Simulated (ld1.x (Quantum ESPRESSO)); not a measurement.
## Pseudopotential generation for astatine (At): TM, PBE, scalar-relativistic.

The input file (ld1.x (Quantum ESPRESSO) 7.5):

```
&input
   title='At', zed=85., rel=1, dft='PBE', iswitch=3,
   config='[Xe] 4f14 5d10 6s1 6p6 6d-2',
   nld=3, rlderiv=2.00, eminld=-3.0, emaxld=5.0, deld=0.02
 /
 &inputp
   pseudotype=2, tm=.true., lloc=1,
   nlcc=.false.,
   file_pseudopw='At.UPF', file_wfcaegen='ae.wfc', file_wfcncgen='nc.wfc', file_beta='beta', file_chi='chi'
 /
3
6S  1  0   1.00   0.00  1.55  1.55  0.0
6D  3  2  -2.00   0.10  1.85  1.85  0.0
6P  2  1   6.00   0.00  1.80  1.80  0.0
 &test
   configts(1)='6s1 6p6'
 /
```

Command:

```bash
ld1.x < At.in > At.out
```

Output (shortened: banner, matrices, multipoles, cross overlaps and the repeated all-electron block are left out):

```
Program LD1 v.7.5
     --------------------------- All-electron run ----------------------------

     At
     scalar relativistic calculation

     atomic number is 85.00
     dft =PBE   lsd =0 sic =0 latt =0  beta=0.20 tr2=1.0E-14
     Exchange-correlation= PBE
                           (   1   4   3   4   0   0   0)
     mesh =1285 r(mesh) = 100.21809 a.u. xmin = -7.00 dx = 0.01250
     1 Ry =  13.60569312 eV, c = 137.03599908

     n l     nl                  e(Ry)          e(Ha)          e(eV)
     1 0     1S 1( 2.00)     -7051.9418     -3525.9709    -95946.5566
     2 0     2S 1( 2.00)     -1278.5245      -639.2623    -17395.2125
     2 1     2P 1( 6.00)     -1086.9835      -543.4918    -14789.1642
     3 0     3S 1( 2.00)      -312.0403      -156.0201     -4245.5242
     3 1     3P 1( 6.00)      -257.7205      -128.8603     -3506.4664
     4 0     4S 1( 2.00)       -73.5925       -36.7963     -1001.2776
     4 1     4P 1( 6.00)       -55.8102       -27.9051      -759.3362
     3 2     3D 1(10.00)      -204.9648      -102.4824     -2788.6878
     5 0     5S 1( 2.00)       -13.8334        -6.9167      -188.2136
     5 1     5P 1( 6.00)        -8.7091        -4.3546      -118.4934
     4 2     4D 1(10.00)       -36.0441       -18.0220      -490.4047
     4 3     4F 1(14.00)       -14.4210        -7.2105      -196.2079
     5 2     5D 1(10.00)        -3.0257        -1.5128       -41.1667
     6 0     6S 1( 1.00)        -1.4931        -0.7465       -20.3141
     6 1     6P 1( 6.00)        -0.5358        -0.2679        -7.2894

     final scf error:  7.8E-16 reached in  26 iterations

     Etot =  -45734.915100 Ry,  -22867.457550 Ha, -622255.219859 eV

     Ekin =   52287.026656 Ry,   26143.513328 Ha,  711401.238991 eV
     Encl = -114626.678887 Ry,  -57313.339444 Ha,-1559575.416650 eV
     Eh   =   17426.856915 Ry,    8713.428457 Ha,  237104.467281 eV
     Exc  =    -822.119783 Ry,    -411.059892 Ha,  -11185.509481 eV

     normalization and overlap integrals

     s(1S/1S) =  1.000000  <r> =   0.0153  <r2> =    0.0003  r(max) =   0.0093
     s(2S/2S) =  1.000000  <r> =   0.0643  <r2> =    0.0049  r(max) =   0.0541
     s(2P/2P) =  1.000000  <r> =   0.0588  <r2> =    0.0042  r(max) =   0.0454
     s(3S/3S) =  1.000000  <r> =   0.1659  <r2> =    0.0315  r(max) =   0.1526
     s(3P/3P) =  1.000000  <r> =   0.1685  <r2> =    0.0329  r(max) =   0.1545
     s(4S/4S) =  1.000000  <r> =   0.3632  <r2> =    0.1488  r(max) =   0.3438
     s(4P/4P) =  1.000000  <r> =   0.3884  <r2> =    0.1713  r(max) =   0.3614
     s(3D/3D) =  1.000000  <r> =   0.1528  <r2> =    0.0273  r(max) =   0.1265
     s(5S/5S) =  1.000000  <r> =   0.7884  <r2> =    0.6953  r(max) =   0.7370
     s(5P/5P) =  1.000000  <r> =   0.8945  <r2> =    0.8999  r(max) =   0.8248
     s(4D/4D) =  1.000000  <r> =   0.4064  <r2> =    0.1903  r(max) =   0.3706
     s(4F/4F) =  1.000000  <r> =   0.4177  <r2> =    0.2071  r(max) =   0.3270
     s(5D/5D) =  1.000000  <r> =   1.1191  <r2> =    1.4371  r(max) =   0.9582
     s(6S/6S) =  1.000000  <r> =   1.9363  <r2> =    4.2231  r(max) =   1.7029
     s(6P/6P) =  1.000000  <r> =   2.5803  <r2> =    7.6368  r(max) =   2.1594

     ------------------------ End of All-electron run ------------------------

     --------------------- Generating NC pseudopotential ---------------------

      Generating local pot.: lloc=1, matching radius rcloc =   1.8000

      Wfc   6S  rcut= 1.541  Using Troullier-Martins method

      Wfc   6D  rcut= 1.836  Using Troullier-Martins method

     ------------------- End of pseudopotential generation -------------------

     Computing logarithmic derivative in   1.99096
     Computing logarithmic derivative in   1.99096
     Computing the partial wave expansion
     R is outside the sphere for l=    0 j= 0.00
       no projector for channel:   1
     R is outside the sphere for l=    2 j= 0.00

     ---------------------- Testing the pseudopotential ----------------------

     At
     scalar relativistic calculation

     atomic number is 85.00   valence charge is  7.00
     dft =PBE   lsd =0 sic =0 latt =0  beta=0.20 tr2=1.0E-14
     mesh =1285 r(mesh) = 100.21809 xmin = -7.00 dx = 0.01250

     n l     nl             e AE (Ry)        e PS (Ry)    De AE-PS (Ry)
     1 0     6S   1( 1.00)       -1.49306       -1.49306        0.00000
     2 1     6P   1( 6.00)       -0.53576       -0.53575       -0.00001

     eps = 1.4E-15  iter = 38

     Etot =  -45734.915100 Ry,  -22867.457550 Ha, -622255.219859 eV
     Etotps =   -21.253876 Ry,     -10.626938 Ha,    -289.173715 eV

     Ekin =       6.102865 Ry,       3.051433 Ha,      83.033713 eV
     Encl =     -40.521882 Ry,     -20.260941 Ha,    -551.328294 eV
     Ehrt =      17.746345 Ry,       8.873172 Ha,     241.451321 eV
     Ecxc =      -4.081465 Ry,      -2.040732 Ha,     -55.531154 eV
     Epseu=      -0.499739 Ry,      -0.249870 Ha,      -6.799301 eV

     ---------------------- End of pseudopotential test ----------------------
```

Note: ghost states, extra bound levels that the all-electron valence spectrum of the same l lacks: d at -46.9 eV, s at -35.2 eV. A true bound ghost makes a file unfit for plane-wave use.

Generation and configuration tests took about 2 s on one core of a shared server CPU.

Transferability test of the new file with ld1.x, input:

```
&input
   title='At', zed=85., rel=1, dft='PBE', iswitch=2,
   config='[Xe] 4f14 5d10 6s1 6p6 6d-2'
 /
 &test
   file_pseudo='At.UPF', nconf=8,
   configts(1)='6s1 6p6',
   configts(2)='6s2 6p5',
   configts(3)='6s2 6p4',
   configts(4)='6s2 6p3',
   configts(5)='6s2 6p4.5',
   configts(6)='6s2 6p2',
   configts(7)='6s2 6p1',
   configts(8)='6s2 6p5.3'
 /
```

```bash
ld1.x < At.test.in > At.test.out
```

Pseudopotential blocks of its output, shortened (energy terms left out):

```
     ---------------------- Testing the pseudopotential ----------------------

     n l     nl             e AE (Ry)        e PS (Ry)    De AE-PS (Ry)
     1 0     6S   1( 1.00)       -1.49306       -1.49306        0.00000
     2 1     6P   1( 6.00)       -0.53576       -0.53575       -0.00001

     eps = 9.1E-15  iter = 36

     Etot =  -45734.915100 Ry,  -22867.457550 Ha, -622255.219860 eV
     Etotps =   -21.253876 Ry,     -10.626938 Ha,    -289.173717 eV

     ---------------------- End of pseudopotential test ----------------------

          ---------------------- Testing the pseudopotential ----------------------

     n l     nl             e AE (Ry)        e PS (Ry)    De AE-PS (Ry)
     1 0     6S   1( 2.00)       -1.42396       -1.42493        0.00096
     2 1     6P   1( 5.00)       -0.49001       -0.48981       -0.00020

     eps = 8.3E-15  iter = 42

     Etot =  -45735.860677 Ry,  -22867.930339 Ha, -622268.085088 eV
     Etotps =   -22.200448 Ry,     -11.100224 Ha,    -302.052478 eV
     dEtot_ae =      -0.945577 Ry
     dEtot_ps =      -0.946572 Ry,   Delta E=       0.000995 Ry

     ---------------------- End of pseudopotential test ----------------------

          ---------------------- Testing the pseudopotential ----------------------

     n l     nl             e AE (Ry)        e PS (Ry)    De AE-PS (Ry)
     1 0     6S   1( 2.00)       -2.04817       -2.05040        0.00223
     2 1     6P   1( 4.00)       -1.06332       -1.06355        0.00023

     eps = 9.9E-15  iter = 34

     Etot =  -45735.090097 Ry,  -22867.545049 Ha, -622257.600817 eV
     Etotps =   -21.429565 Ry,     -10.714782 Ha,    -291.564085 eV
     dEtot_ae =      -0.174997 Ry
     dEtot_ps =      -0.175689 Ry,   Delta E=       0.000692 Ry

     ---------------------- End of pseudopotential test ----------------------

          ---------------------- Testing the pseudopotential ----------------------

     n l     nl             e AE (Ry)        e PS (Ry)    De AE-PS (Ry)
     1 0     6S   1( 2.00)       -2.73701       -2.74199        0.00497
     2 1     6P   1( 3.00)       -1.69580       -1.69779        0.00199

     eps = 7.6E-15  iter = 29

     Etot =  -45733.715500 Ry,  -22866.857750 Ha, -622238.898465 eV
     Etotps =   -20.053287 Ry,     -10.026644 Ha,    -272.838871 eV
     dEtot_ae =       1.199600 Ry
     dEtot_ps =       1.200589 Ry,   Delta E=      -0.000989 Ry

     ---------------------- End of pseudopotential test ----------------------

          ---------------------- Testing the pseudopotential ----------------------

     n l     nl             e AE (Ry)        e PS (Ry)    De AE-PS (Ry)
     1 0     6S   1( 2.00)       -1.72665       -1.72807        0.00141
     2 1     6P   1( 4.50)       -0.76812       -0.76799       -0.00013

     eps = 4.2E-15  iter = 30

     Etot =  -45735.547077 Ry,  -22867.773539 Ha, -622263.818345 eV
     Etotps =   -21.886784 Ry,     -10.943392 Ha,    -297.784863 eV
     dEtot_ae =      -0.631977 Ry
     dEtot_ps =      -0.632908 Ry,   Delta E=       0.000931 Ry

     ---------------------- End of pseudopotential test ----------------------

          ---------------------- Testing the pseudopotential ----------------------

     n l     nl             e AE (Ry)        e PS (Ry)    De AE-PS (Ry)
     1 0     6S   1( 2.00)       -3.47531       -3.48407        0.00876  !
     2 1     6P   1( 2.00)       -2.37418       -2.37903        0.00485

     eps = 5.6E-15  iter = 32

     Etot =  -45731.684975 Ry,  -22865.842487 Ha, -622211.271761 eV
     Etotps =   -18.018345 Ry,      -9.009173 Ha,    -245.152074 eV
     dEtot_ae =       3.230126 Ry
     dEtot_ps =       3.235531 Ry,   Delta E=      -0.005405 Ry

     ---------------------- End of pseudopotential test ----------------------

          ---------------------- Testing the pseudopotential ----------------------

     n l     nl             e AE (Ry)        e PS (Ry)    De AE-PS (Ry)
     1 0     6S   1( 2.00)       -4.25365       -4.26517        0.01151  !
     2 1     6P   1( 1.00)       -3.09022       -3.09658        0.00636  !

     eps = 9.6E-15  iter = 18

     Etot =  -45728.957083 Ry,  -22864.478542 Ha, -622174.156906 eV
     Etotps =   -15.283098 Ry,      -7.641549 Ha,    -207.937142 eV
     dEtot_ae =       5.958017 Ry
     dEtot_ps =       5.970778 Ry,   Delta E=      -0.012761 Ry

     ---------------------- End of pseudopotential test ----------------------

          ---------------------- Testing the pseudopotential ----------------------

     n l     nl             e AE (Ry)        e PS (Ry)    De AE-PS (Ry)
     1 0     6S   1( 2.00)       -1.25310       -1.25395        0.00085
     2 1     6P   1( 5.30)       -0.33280       -0.33265       -0.00015

     eps = 4.8E-15  iter = 38

     Etot =  -45735.983842 Ry,  -22867.991921 Ha, -622269.760839 eV
     Etotps =   -22.323617 Ry,     -11.161808 Ha,    -303.728277 eV
     dEtot_ae =      -1.068742 Ry
     dEtot_ps =      -1.069740 Ry,   Delta E=       0.000998 Ry

     ---------------------- End of pseudopotential test ----------------------
```
